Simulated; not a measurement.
Consider the formal exchange of groups at a B–O bond: `COB(C)F` + `BC` → `BCB(C)F` + CH₃OH.

Isolated molecules relaxed with PBE0-D4/def2-TZVP; ΔE leaves out vibrations. CBS: MP2 limit from def2 TZ/QZ plus the TZ coupled-cluster correction, frozen cores. This one scheme is used for every species. DFT in def2-TZVPP. B3LYP here is the variant with VWN-RPA as its local correlation; programs differ in this. Each species was taken in one conformer, which may not be the lowest.

`COB(C)F`:

Cartesian coordinates in Å:
```
C -0.393 -0.203 1.576
O 0.848 -0.229 0.910
B 0.992 -0.039 -0.416
C -0.164 0.240 -1.440
F 2.253 -0.104 -0.849
H -0.567 -1.174 2.044
H -0.360 0.559 2.357
H -1.223 0.018 0.900
H -0.903 -0.567 -1.439
H 0.222 0.344 -2.454
H -0.706 1.157 -1.189
```

`BC`:

```xyz
7

B    -0.649    0.331    0.492
C     0.525   -0.179   -0.379
H    -0.575    0.329    1.688
H    -1.683    0.675   -0.008
H     1.512   -0.099    0.078
H     0.324   -1.262   -0.470
H     0.546    0.205   -1.401
```

`BCB(C)F`:

```xyz
12

B     0.790    1.445    0.823
C    -0.588    0.767    0.650
B    -0.336   -0.728    0.226
C     0.003   -1.203   -1.221
F    -0.435   -1.657    1.179
H     1.252    1.646    1.908
H     1.442    1.739   -0.139
H    -1.098    1.220   -0.210
H    -1.206    0.798    1.549
H     0.363   -0.403   -1.868
H     0.725   -2.023   -1.219
H    -0.913   -1.603   -1.676
```

CH₃OH:

```xyz
6

C    -0.152    0.278    0.162
O     0.473   -0.980    0.059
H    -0.345    0.453    1.221
H    -1.111    0.313   -0.369
H     0.483    1.093   -0.207
H     0.651   -1.157   -0.867
```

```tsv
level	ΔE (kcal/mol)	difference from CCSD(T)/CBS
PBE-D4	27.6	-1.5
r2SCAN-D4	29.5	0.4
B3LYP-D4	30.2	1.1
ωB97X-V	29.3	0.2
r2SCAN	29.5	0.4
B3LYP	30.4	1.3
HF/def2-TZVPP	32.5	3.4
SCS-MP2/def2-TZVPP	29.9	0.8
SCS-MP2/def2-QZVPP	29.7	0.6
MP2/CBS(def2)	28.9	-0.2
CCSD(T)/CBS	29.1	0
```

Largest T1 diagnostic among the species: 0.012.

In def2-TZVPP, CCSD(T) changes the Hartree–Fock value by −3.0 kcal/mol (the triples alone add −0.3 kcal/mol) and MP2 changes it by −3.2 kcal/mol.

CCSD(T)/CBS has its own doubt, a few kJ/mol and more with outer-core shells, so smaller differences from it don't rank the levels.

Wall-clock times of runs on species here (6 to 12 atoms): PBE0-D4/def2-TZVPP single point (4 runs), 1.2 to 2.6 s each on 2 to 4 threads; B3LYP-D4/def2-TZVPP single point (4 runs), 1.6 to 4.3 s each on 2 to 4 threads; wB97X-V/def2-TZVPP single point (4 runs), 3.7 to 7.5 s each on 2 to 4 threads; MP2/def2-QZVPP single point (2 runs), 23 s each on 4 threads; PBE0-D4/def2-TZVP vibrational analysis (3 runs), 29 s to 2.1 min each on 2 to 4 threads; CCSD(T)/def2-TZVPP single point (4 runs), 6.5 s to 2.6 min each on 2 to 4 threads. The processor was Arm Neoverse V1 (where recorded). Some hosts were shared, so the times are rough. The program was a development build.
